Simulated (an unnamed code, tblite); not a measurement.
Isomers of B$_{5}$H$_{3}$ (singlet), found by a short tight-binding search and relaxed with PBE-D4/def2-SVP in the unnamed code.

The xTB rows come from tblite. B3LYP takes the VWN-RPA correlation. Correlated methods freeze 5 core orbitals.

Other spin states weren't relaxed.

A:

```xyz
8

B     1.380    0.593    0.354
B    -0.424   -1.528    0.783
B    -0.181    0.012   -0.109
B     0.909   -0.755    0.992
B     0.637    1.513   -0.656
H    -1.358   -2.281    0.779
H     0.262    2.361   -1.418
H    -1.226    0.085   -0.725
```

B:

```xyz
8

B     0.1443    0.5483    0.1488
B    -0.2294   -0.9927   -0.5028
B    -0.0640    0.5600    1.8532
B    -0.3620   -0.7780    1.0846
B     0.3180    0.5006   -1.3899
H     0.0799    1.4018    2.6982
H     0.4979    0.6249   -2.5696
H    -0.3847   -1.8647   -1.3225
```

Q: Estimate which lies lowest at each level, and how far above it the others are (kJ/mol).

A: 
```json
{"level": "GFN1-xTB", "A": "57.0", "B": "0.0"}
{"level": "GFN2-xTB", "A": "50.2", "B": "0.0"}
{"level": "HF/def2-TZVP", "A": "36.4", "B": "0.0"}
{"level": "HF/def2-TZVPP", "A": "36.4", "B": "0.0"}
{"level": "PBE-D4/def2-TZVP", "A": "32.2", "B": "0.0"}
{"level": "r2SCAN-D4/def2-TZVP", "A": "33.8", "B": "0.0"}
{"level": "B3LYP-D4/def2-TZVP", "A": "33.5", "B": "0.0"}
{"level": "PBE0-D4/def2-TZVP", "A": "32.1", "B": "0.0"}
{"level": "MP2/def2-TZVPP", "A": "32.9", "B": "0.0"}
{"level": "CCSD/def2-TZVPP", "A": "34.3", "B": "0.0"}
{"level": "CCSD(T)/def2-TZVPP", "A": "34.2", "B": "0.0"}
```
Point groups (tolerance 0.1 Å): A C2v, B Cs. Lower isomers may exist.

Cost (inputs of 8 atoms), wall time on Intel Xeon at 2.7 GHz: CCSD(T)/def2-TZVPP single point in the unnamed code (2 runs), 19 to 21 s each on 4 threads. The hosts were shared with other jobs. The unnamed code was a development build.
